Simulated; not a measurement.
CH8GeSi (`C[SiH2][GeH3]`). The species carries charge 0 and has multiplicity 1.

Z-matrix (Å, degrees):
```
C
Si 1 1.875
H 1 1.092 2 110.8
H 1 1.092 2 110.6 3 120.0
H 1 1.092 2 110.8 3 -120.0
Ge 2 2.380 1 111.3 3 60.0
H 2 1.490 1 110.3 3 -179.4
H 2 1.490 1 110.3 3 -60.7
H 6 1.540 2 110.8 1 -59.8
H 6 1.540 2 110.8 1 59.6
H 6 1.538 2 111.6 1 179.9
```

Task: What are the harmonic wavenumbers in cm⁻¹ at PBE0-D4/def2-TZVP (finite differences of forces, unscaled)? (Best estimate.)

Result: The calculation gave: 87, 134, 158, 348, 348, 445, 492, 646, 682, 722, 790, 882, 883, 890, 891, 939, 1276, 1452, 1452, 2134, 2139, 2146, 2204, 2209, 3053, 3139, 3141.

Task: Is this a minimum?

Result: Yes, all 27 modes are real.

Task: Give the ideal-gas thermochemistry at 298.15 K and 1 bar (rigid rotor, harmonic oscillator; point group Cs, symmetry number 1).

Result: Zero-point energy 201.5 kJ/mol; H(298) − E = 222.0 kJ/mol; entropy 340.9 J/(mol·K), of which translation 168.6, rotation 109.5, vibration 62.7; G(298) − E = 120.3 kJ/mol. Modes under 100 cm⁻¹ are hindered rotations or soft bends, so the harmonic entropy is rough.

Wall times of runs on this molecule (11 atoms): PBE0-D4/def2-TZVP relaxation, 11 s; PBE0-D4/def2-TZVP vibrational analysis, 82 s. They ran on 4 threads of Arm Neoverse V2. The hosts were shared with other jobs. The program was a development build.
